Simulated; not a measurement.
`C[SiH2]C(C)S` + `BS[SiH2]C` → `BS[SiH2][SiH2]C` + `CC(C)S`  (formal exchange of groups at the Si–C bond)

Computed with an electronic-structure code on PBE0-D4/def2-TZVP structures; ΔE is electronic, products minus reactants. CBS: MP2 limit from def2 TZ/QZ plus the TZ coupled-cluster correction, frozen cores. Functionals use def2-TZVPP. Each species was taken in one conformer, which may not be the lowest.

(1) Is it downhill or uphill in electronic energy at CCSD(T)/CBS, and by how much? (Estimate.)

(2) What do these levels give: PBE-D4, ωB97M-V, MP2/def2-TZVPP, CCSD(T)/def2-TZVPP, HF/def2-QZVPP, CCSD/CBS(def2)? (Estimate.)

Largest T1 diagnostic among the species: 0.014.

## Answers

(1) The calculation gave: Uphill: ΔE = +7.1 kcal/mol.

(2) The program gave: PBE-D4 4.5, ωB97M-V 8.6, MP2/def2-TZVPP 8.6, CCSD(T)/def2-TZVPP 6.8, HF/def2-QZVPP 7.4, CCSD/CBS(def2) 7.2 kcal/mol.

From PBE to PBE0 (25 % exact exchange), in def2-TZVPP and without D4, ΔE moves by +0.8 kcal/mol.

Wall-clock times of runs on species here: CCSD(T)/def2-TZVPP single point (4 runs), 5 s to 4.2 min each. They ran on 2 to 4 threads of various AMD EPYC and Intel Xeon processors (where recorded), plus one NVIDIA H100 GPU for one of the runs. Some shared hosts and GPUs; development build.
